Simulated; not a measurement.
# Worked example: the enthalpy of CHBrClF + CH3F → CH2ClF + CH2BrF

Gas-phase species: CHBrClF (bromochlorofluoromethane) `FC(Cl)Br`, singlet; CH3F (fluoromethane) `CF`, singlet; CH2ClF `FCCl`, singlet; CH2BrF (bromofluoromethane) `FCBr`, singlet. The partners trade Br for H; both sit on C, so the bond types are kept.

Shapes, held fixed at every level: PBE0-D4/def2-TZVP. Programs: an electronic-structure code. The zero-point and thermal terms to 298 K, harmonic and unscaled (PBE0-D4/def2-TZVP), stand in the table.

At CCSD(T)/def2-SVP; 1 Eh = 2625.50 kJ/mol:

| species | energy (Eh) | H(298 K) − E (kJ/mol) | tabulated ΔfH (kJ/mol) |
| --- | --- | --- | --- |
| CHBrClF | -3169.931412 | 69.2 | -231.8 |
| CH3F | -139.289228 | 113.4 | -236.6 |
| CH2ClF | -598.195592 | 93.0 | -263.7 |
| CH2BrF | -2711.029429 | 91.8 | -212.4 |

Problem. Work out the reaction enthalpy at 298 K from the calculation and from the table of heats.

Solution. 
1. Electronic: (-598.195592) + (-2711.029429) − [(-3169.931412) + (-139.289228)] = -0.004381 Eh = -11.5 kJ/mol.
2. Zero-point and thermal: (93.0) + (91.8) − [(69.2) + (113.4)] = +2.2 kJ/mol.
3. Computed ΔH = -9.3 kJ/mol.
4. From the heats of formation (Active Thermochemical Tables): (-263.7) + (-212.4) − [(-231.8) + (-236.6)] = -7.7 kJ/mol.
5. Computed less tabulated: -1.6 kJ/mol. Tabulated heats carry uncertainties of their own.

Relativity is left out for Br. Outer-core shells of Br are correlated, in sets that cover them unevenly.

Wall-clock times with 5 atoms in the input: CCSD(T)/def2-SVP single point (4 runs), 0.25 to 3.2 s each; PBE0-D4/def2-TZVP vibrational analysis (4 runs), 7.5 to 66 s each. They ran on 2 to 4 threads of Arm Neoverse V2 (where recorded). Each time covers all that its run computed. Some hosts were shared with other jobs. The program was a development build.
